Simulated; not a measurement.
Reactions of `[SiH3][SiH2]Cl`.

Isolated molecules relaxed with PBE0-D4/def2-TZVP; ΔE leaves out vibrations. CCSD(T)/CBS adds triple-zeta CCSD(T) − MP2 to the extrapolated MP2 energy (def2 sets, frozen cores). This one scheme is used for every species. Functionals use def2-TZVPP. For Ge outer-core shells are correlated without core-valence functions, which leaves a few kJ/mol of doubt a bond. Scalar relativity is left out up to krypton. One conformer a species, not always the lowest.

```
                                                                            reaction  CCSD(T)/CBS(def2) (kJ/mol)
                `[SiH3][SiH2]Cl` + `[SH][GeH2][Cl]` → `Cl[SiH2][S][GeH2][Cl]` + SiH₄                         -72
                             `[SiH3][SiH2]Cl` + `O[SiH3]` → `O[SiH2][SiH2]Cl` + SiH₄                           ?
          `[SiH3][SiH2]Cl` + `[NH2][AlH][SiH3]` → `[NH2][AlH][SiH]([SiH3])Cl` + SiH₄                          -5
             `[SiH3][SiH2]Cl` + `[NH2][AlH][OH]` → `[NH2][AlH][O][SiH2][SiH3]` + HCl                         -13
               `[SiH3][SiH2]Cl` + `BN(C)[SiH2]N` → `BN(C)[SiH2]Cl` + `N[SiH2][SiH3]`                           ?
                                      `[SiH3][SiH2]Cl` + H₂S → `[SiH3][SiH2]S` + HCl                          36
             `[SiH3][SiH2]Cl` + `CS[SiH](Cl)Cl` → `Cl[SiH2]S[SiH](Cl)Cl` + `C[SiH3]`                        -114
                                  `[SiH3][SiH2]Cl` + `OBO` → `OBO[SiH2][SiH3]` + HCl                          10
                           `[SiH3][SiH2]Cl` + `N[SiH2]F` → `F[SiH2]N[SiH2]Cl` + SiH₄                           ?
`[SiH3][SiH2]Cl` + `[CH3][Al]1[S][CH]1F` → `F[SiH2][SiH2]Cl` + `[CH3][Al]1[CH2][S]1`                        -208
```

(1) Fill in the missing values. (Estimate.)

Largest T1 diagnostic: 0.014, for `[CH3][Al]1[S][CH]1F`.

Results:

(1) Computed: `[SiH3][SiH2]Cl` + `O[SiH3]` → `O[SiH2][SiH2]Cl` + SiH₄: +4.5 kJ/mol; `[SiH3][SiH2]Cl` + `BN(C)[SiH2]N` → `BN(C)[SiH2]Cl` + `N[SiH2][SiH3]`: +3.9 kJ/mol; `[SiH3][SiH2]Cl` + `N[SiH2]F` → `F[SiH2]N[SiH2]Cl` + SiH₄: -69.4 kJ/mol.

Wall-clock times of runs on species here (2 to 14 atoms): PBE0-D4/def2-TZVPP single point (26 runs), 0.2 to 15 s each on 2 to 4 threads, plus one NVIDIA H100 GPU for 2 of the runs; CCSD(T)/def2-TZVPP single point (26 runs), 0.25 s to 4.4 min each on 2 to 4 threads, plus one NVIDIA H100 GPU for 5 of the runs; PBE0-D4/def2-TZVP relaxation (26 runs), 0.6 s to 2.3 min each on 2 to 4 threads, plus one NVIDIA H100 GPU for 2 of the runs; PBE0-D4/def2-TZVP vibrational analysis (17 runs), 1.5 s to 8.4 min each on 2 to 4 threads. They ran on various AMD EPYC, Arm Neoverse and Intel Xeon processors (where recorded). Some hosts and some GPUs were shared, and the program was a development build.
